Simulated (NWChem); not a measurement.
|  | SMILES | formula | geometry optimised at |
|---|---|---|---|
| A | [OH][Ti]([OH])([OH])[Cl] | TiH3O3Cl | PBE0/def2-SVP |
| B | B(F)(F)Cl | BClF2 | B3LYP/6-31G* (spherical d) |
| C | [SiH3]C1=NCC1 | C3H7NSi | PBE0/def2-SVP |
| D | C=CC#C[SiH3] | C4H6Si | PBE0/def2-SVP |

Problem. Rank by dipole moment, lowest first, as NWChem gives it at B3LYP/cc-pVDZ. Flexible species stand in one conformer each, which need not be the lowest.

Solution. B (0.07 D), D (1.00 D), C (1.98 D), A (3.73 D)
